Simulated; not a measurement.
`[CH3][SnH]([CH3])[SiH3]` and `[CH3][SnH]([AlH2])[SiH3]` differ in one atom or group.

PBE0-D4/def2-TZVP geometries, multiplicity 1.

Elements past krypton have def2 core potentials.

```csv
property,`[CH3][SnH]([CH3])[SiH3]`
LUMO energy (ωB97M-V/def2-TZVPP) / eV,1.56
HOMO energy (PBE0/def2-TZVPP) / eV,-7.49
HOMO energy (PBE/def2-TZVPP) / eV,-6.45
HOMO–LUMO gap (B3LYP/def2-TZVPP) / eV,7.22
HOMO–LUMO gap (PBE/def2-TZVPP) / eV,5.83
HOMO energy (ωB97M-V/def2-TZVPP) / eV,-9.49
```

Question: Give the same properties after the change, and the shifts. (Best estimate.)

Answer: Computed: 
```tsv
property	`[CH3][SnH]([AlH2])[SiH3]`	shift
LUMO energy (ωB97M-V/def2-TZVPP) / eV	-0.60	-2.16
HOMO energy (PBE0/def2-TZVPP) / eV	-7.01	0.48
HOMO energy (PBE/def2-TZVPP) / eV	-6.05	0.40
HOMO–LUMO gap (B3LYP/def2-TZVPP) / eV	4.45	-2.77
HOMO–LUMO gap (PBE/def2-TZVPP) / eV	3.14	-2.69
HOMO energy (ωB97M-V/def2-TZVPP) / eV	-8.90	0.59
```

With PBE0 the HOMO rises by 0.48 eV and the LUMO falls by 2.32 eV, so the gap narrows by about 2.80 eV. PBE moves the HOMO by 0.40 eV and ωB97M-V by 0.59 eV.

B3LYP here is the variant with VWN-RPA as its local correlation; programs differ in this.

Positive LUMOs are unbound, so they and the gaps depend on the basis.

Wall-clock times of runs on species here (13 to 14 atoms): PBE0-D4/def2-TZVPP single point (2 runs), 1.8 to 3.3 s each on 2 to 4 threads, plus one NVIDIA H100 GPU for one of the runs; PBE0-D4/def2-TZVP vibrational analysis, 3.9 min on 4 threads. They ran on AMD EPYC 7R13 or Intel Xeon Platinum 8488C (where recorded). Some hosts and some GPUs were shared, and the program was a development build.
